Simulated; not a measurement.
`[NH2][GeH3]` + `[CH3][AlH][SH]` → `[CH3][AlH][S][GeH3]` + NH₃  (ligand exchange at a Ge–N bond)

Gas-phase electronic energies from the program, PBE0-D4/def2-TZVP geometries. CBS: MP2 limit from def2 TZ/QZ plus the TZ coupled-cluster correction, frozen cores. This one scheme is used for every species. Functionals use def2-TZVPP. For Ge outer-core shells are correlated without core-valence functions, which leaves a few kJ/mol of doubt a bond. Scalar relativity is left out up to krypton. Each species was taken in one conformer, which may not be the lowest.

Q: Is it downhill or uphill in electronic energy at CCSD(T)/CBS, and by how much? (Best estimate.)

A: The calculation gave: Downhill: ΔE = -13.1 kcal/mol.

Q: What do these levels give: PBE-D4, ωB97X-V, CAM-B3LYP, LC-ωPBE, SCS-MP2/def2-TZVPP, SCS-MP2/def2-QZVPP? (Best estimate.)

A: the program gave: PBE-D4 -13.7, ωB97X-V -12.1, CAM-B3LYP -10.1, LC-ωPBE -11.4, SCS-MP2/def2-TZVPP -12.0, SCS-MP2/def2-QZVPP -12.4 kcal/mol.

Largest T1 diagnostic among the species: 0.011.

The D4 term adds −2.1 kcal/mol with B3LYP and −1.2 kcal/mol with PBE0; it sums over pairs of atoms, weighted by their polarisabilities, and B3LYP, whose exchange is more repulsive, gets the larger term. At CCSD(T), def2-SVP lies +2.2 kcal/mol from the extrapolated value and def2-TZVPP +0.8 kcal/mol.

B3LYP here is the variant with VWN-RPA as its local correlation; programs differ in this.

Wall times of runs on species here (4 to 11 atoms): PBE-D4/def2-TZVPP single point (4 runs), 1.1 to 3.5 s each; LC-wPBE/def2-TZVPP single point (3 runs), 0.75 to 3.9 s each; MP2/def2-QZVPP single point (2 runs), 9 to 26 s each; PBE0-D4/def2-TZVP vibrational analysis (4 runs), 7.5 s to 2.4 min each. They ran on 2 to 4 threads of AMD EPYC 7R13 or Arm Neoverse V2 (where recorded). Some hosts were shared with other jobs. The program was a development build.
